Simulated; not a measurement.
An input meant for Au(NCMe)Br (C₂H₃AuBrN) (charge 0, singlet; atoms displaced at random, 0.08 Å in each coordinate).

```yaml
crystal:
  periodic: [false, false, false]
  atoms:
    - {symbol: Au, position_ang: [-0.094212, 0.000091, -2.746451]}
    - {symbol: N, position_ang: [-0.031423, -0.253149, -0.693406]}
    - {symbol: C, position_ang: [-0.108068, -0.104748, 0.332339]}
    - {symbol: C, position_ang: [-0.121171, -0.037002, 1.747135]}
    - {symbol: H, position_ang: [0.253472, 0.916948, 2.205430]}
    - {symbol: H, position_ang: [0.719834, -0.754203, 2.191140]}
    - {symbol: H, position_ang: [-0.950597, -0.397707, 2.282277]}
    - {symbol: Br, position_ang: [-0.044155, 0.041288, -5.196933]}
basis:
  gaussian: {orbitals: def2-mTZVP, final_grid: {core_spheres: 1, valence_spheres: 1, degree: 5}}
hamiltonian: {xc: {name: wB97M-V}}
```

```sh
$ dft run in.yaml --threads 4 --pin off --events-out ev --progress --plain --max-ram 3916MiB
```

Output, abridged:

```
Functional definition: wB97M-V
1382 factors; their error is unknown
332 factors; integrals over basis functions are off by at most 1.9e-5 eV
mean field evaluation 1: about -77342.7375 eV, gradient 4.1e1 eV
mean field evaluation 2: about -77343.8773 eV, gradient 3.6e1 eV
mean field evaluation 4: about -77346.0866 eV, gradient 2.1e0 eV
mean field evaluation 8: about -77360.8263 eV, gradient 5.4e1 eV
mean field evaluation 16: about -77363.0345 eV, gradient 4.1e-3 eV
mean field -77363.03446449 eV, -2843.0390780218 hartree, gradient 4.1e-5 eV, S^2 0.000000; 0 other end points of the search recorded, 0 dependent functions left out
reference -77363.03462543 eV, -2843.0390839363 hartree; 38, 38 occupied and 100, 100 virtual orbitals, 1382 factors
Total energy: -77363.03462543 eV, -2843.0390839363 hartree
```

In this input the integration grid is far too coarse. The run converged. The result belongs to that input, not to the species as meant.

In the def2 sets Au takes a core potential; there is no spin–orbit coupling.

Timing: the calculation behind this (8 atoms in its input) took 8 s on 4 threads of Arm Neoverse V2. The host was shared, so the time is rough. The program was a development build.
